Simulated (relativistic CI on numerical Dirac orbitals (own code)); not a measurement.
Calculated at this level of theory: Dirac-Coulomb-Breit CI, separate exchange-only KLI orbitals for each configuration, model QED, unscaled Slater integrals (own radial code, finite nucleus).

Configuration list (outside the closed core [Ne]): 3s2 3p2, 3s2 3p 3d, 3s 3p3, 3s2 3d2, 3p4, 3s 3p2 3d, 3p2 3d2, 3s 3p 3d2, 3p3 3d, 3s2 3d 4s, 3s2 3d 4p, 3s2 3p 4s, 3s 3p 3d 4s, 3s2 3p 4p, 3p3 4s, 3s 3p 3d 4p, 3s2 3p 4d, 3p3 4p, 3s2 3p 4f, 3s 3p2 4s, 3p2 3d 4s, 3s 3p2 4p, 3p2 3d 4p, 3s 3p2 4d, 3s 3p2 4f, 3s2 4s2, 3s2 3p 5s, 3s2 4s 4p, 3s2 3p 5p, 3s2 3p 5d, 3s2 3p 5f, 3s2 4p2, 3s2 3p 5g, 3s 3p 4s2, 3s 3p 4s 4p, 3s 3p2 5s. Levels of other configurations are missing.

At this charge energies of transitions that change n are usually good to better than 1 %, and those within a shell (Δn = 0) to a few per cent.

Outline of the computed level scheme of Md LXXXVIII. Lowest level of each configuration: 3s2 3p2 3P_0 at 0.00 eV; 3s 3p3 3P°_2 at 1968.70 eV; 3s2 3p 3d 3F°_2 at 2005.82 eV; 3s 3p2 3d 3D_1 at 2302.31 eV; 3p4 3P_2 at 3987.07 eV; 3s2 3d2 3F_2 at 4070.08 eV.

Some strong electric-dipole decays among the lowest 45 levels: 3s2 3p 3d 3D°_1 → 3s2 3p2 3P_0 (1.0e+14 s⁻¹); 3s 3p2 3d 3D_1 → 3s 3p3 1P°_1 (9.6e+13 s⁻¹); 3s2 3p 3d 3P°_1 → 3s2 3p2 3P_1 (8.7e+13 s⁻¹); 3s 3p3 1D°_2 → 3s2 3p2 1D_2 (8.4e+13 s⁻¹); 3s2 3p 3d 3P°_0 → 3s2 3p2 3P_1 (7.0e+13 s⁻¹); 3s2 3d2 3P_0 → 3s 3p3 1P°_1 (6.7e+13 s⁻¹); 3s 3p2 3d 3D_2 → 3s 3p3 3P°_2 (5.6e+13 s⁻¹); 3s 3p3 3P°_1 → 3s2 3p2 1D_2 (5.2e+13 s⁻¹).

LS names give the leading component of a level, which can be under half, so a name can repeat, a term be missing and a line seem to break the LS rules.

Run time: the calculation behind this took 1.9 s on one thread (processor not recorded).
